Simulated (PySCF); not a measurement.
The aim was a calculation of H$_{2}$BFO$_{2}$ (SMILES OB(O)F), singlet, geometry from GFN2-xTB with PBE0/6-31G* run with PySCF.

Input for PySCF:
```python
from pyscf import gto, scf, dft

mol = gto.Mole()
mol.atom = '''
    B    -0.051595   -0.005556    0.010717
    F     1.269740    0.136724   -0.263732
    O    -0.417608   -0.736012    1.064566
    H     0.299629   -1.120068    1.568313
    O    -0.943826    0.589415   -0.781790
    H    -0.577850    1.090110   -1.510525
'''
mol.basis = '6-31g*'
mol.charge = 0
mol.spin = 0
mol.verbose = 4
mol.build()

mf = dft.RKS(mol)
mf.xc = '0.25*HF + PBE, PBE'
mf.kernel()
```

It wrote (shortened):

```
PySCF version 2.14.0

[INPUT] verbose = 4
[INPUT] num. atoms = 6
[INPUT] num. electrons = 32
[INPUT] charge = 0
[INPUT] spin (= nelec alpha-beta = 2S) = 0
[INPUT] symmetry False subgroup None
[INPUT] Mole.unit = angstrom
[INPUT] Symbol           X                Y                Z      unit          X                Y                Z       unit  Magmom
[INPUT]  1 B     -0.051595000000  -0.005556000000   0.010717000000 AA   -0.097500419397  -0.010499318348   0.020252194877 Bohr   0.0
[INPUT]  2 F      1.269740000000   0.136724000000  -0.263732000000 AA    2.399460849405   0.258370914655  -0.498381250284 Bohr   0.0
[INPUT]  3 O     -0.417608000000  -0.736012000000   1.064566000000 AA   -0.789164747427  -1.390861104393   2.011738181524 Bohr   0.0
[INPUT]  4 H      0.299629000000  -1.120068000000   1.568313000000 AA    0.566216748977  -2.116621760889   2.963682047595 Bohr   0.0
[INPUT]  5 O     -0.943826000000   0.589415000000  -0.781790000000 AA   -1.783572649244   1.113832923711  -1.477368986924 Bohr   0.0
[INPUT]  6 H     -0.577850000000   1.090110000000  -1.510525000000 AA   -1.091978241080   2.060009345650  -2.854478554309 Bohr   0.0

nuclear repulsion = 114.995453478427
number of shells = 28
number of NR pGTOs = 116
number of NR cGTOs = 60
basis = 6-31g*
ecp = {}

******** <class 'pyscf.dft.rks.RKS'> ********
method = RKS
initial guess = minao
damping factor = 0
level_shift factor = 0
DIIS = <class 'pyscf.scf.diis.CDIIS'>
diis_start_cycle = 1
diis_space = 8
diis_damp = 0
SCF conv_tol = 1e-09
SCF conv_tol_grad = None
SCF max_cycles = 50
direct_scf = True
direct_scf_tol = 1e-13
XC library pyscf.dft.libxc version 7.1.2
    S. Lehtola, C. Steigemann, M. J. T. Oliveira, and M. A. L. Marques,  SoftwareX 7, 1–5 (2018)
XC functionals = 0.25*HF + PBE, PBE
    J. P. Perdew, K. Burke, and M. Ernzerhof,  Phys. Rev. Lett. 77, 3865 (1996)
    J. P. Perdew, K. Burke, and M. Ernzerhof,  Phys. Rev. Lett. 78, 1396 (1997)
    J. P. Perdew, K. Burke, and M. Ernzerhof,  Phys. Rev. Lett. 77, 3865 (1996)
    J. P. Perdew, K. Burke, and M. Ernzerhof,  Phys. Rev. Lett. 78, 1396 (1997)
radial grids:
    Treutler-Ahlrichs [JCP 102, 346 (1995); DOI:10.1063/1.469408] (M4) radial grids

becke partition: Becke, JCP 88, 2547 (1988); DOI:10.1063/1.454033
pruning grids: <function nwchem_prune>
grids dens level: 3
symmetrized grids: False
atomic radii adjust function: <function treutler_atomic_radii_adjust>
small_rho_cutoff = 0
Set gradient conv threshold to 3.16228e-05
Initial guess from minao.
tot grids = 76088
init E= -284.3516140432
  HOMO = -0.630227579789444  LUMO = -0.106612920286414  gap/eV = 14.24828
cycle= 1 E= -283.733477710211  delta_E= 0.618  |g|= 1.38  |ddm|= 2.47
  HOMO = -0.252117854519334  LUMO = 0.0641475477355749  gap/eV = 8.60602
cycle= 2 E= -283.594360928383  delta_E= 0.139  |g|= 1.64  |ddm|= 1.69
  HOMO = -0.44421325121791  LUMO = 0.0187536762281062  gap/eV = 12.59797
cycle= 3 E= -284.069080064822  delta_E= -0.475  |g|= 0.081  |ddm|= 0.957
  HOMO = -0.439510401044708  LUMO = 0.021907264298465  gap/eV = 12.55581
cycle= 4 E= -284.0701866885  delta_E= -0.00111  |g|= 0.037  |ddm|= 0.073
  HOMO = -0.44206127045576  LUMO = 0.0218728287413317  gap/eV = 12.62429
cycle= 5 E= -284.070393141656  delta_E= -0.000206  |g|= 0.0095  |ddm|= 0.0236
  HOMO = -0.440585374210191  LUMO = 0.0223543878377588  gap/eV = 12.59723
cycle= 6 E= -284.070410529402  delta_E= -1.74e-05  |g|= 0.00071  |ddm|= 0.00664
  HOMO = -0.440683393560818  LUMO = 0.0223372236807942  gap/eV = 12.59943
cycle= 7 E= -284.070410622837  delta_E= -9.34e-08  |g|= 5.08e-05  |ddm|= 0.000434
  HOMO = -0.440689713851646  LUMO = 0.0223365422962698  gap/eV = 12.59959
cycle= 8 E= -284.0704106235  delta_E= -6.62e-10  |g|= 8.27e-06  |ddm|= 5.5e-05
  HOMO = -0.440690265931854  LUMO = 0.0223351205909301  gap/eV = 12.59956
Extra cycle  E= -284.070410623514  delta_E= -1.39e-11  |g|= 3.58e-06  |ddm|= 8.36e-06
converged SCF energy = -284.070410623514
```

Task: Diagnose this run.

Result: The exchange weights add up to more than one. The run ends without an error, but with the wrong result: -284.07041 Eh against -276.20562 Eh for the correct input (-7.86 Eh). Signs: functional in use 0.25*HF + PBE, PBE in place of pbe0. Mend: '0.25*HF + 0.75*PBE, PBE'.
```diff
 mf = dft.RKS(mol)
-mf.xc = '0.25*HF + PBE, PBE'
+mf.xc = 'pbe0'
 mf.kernel()
```
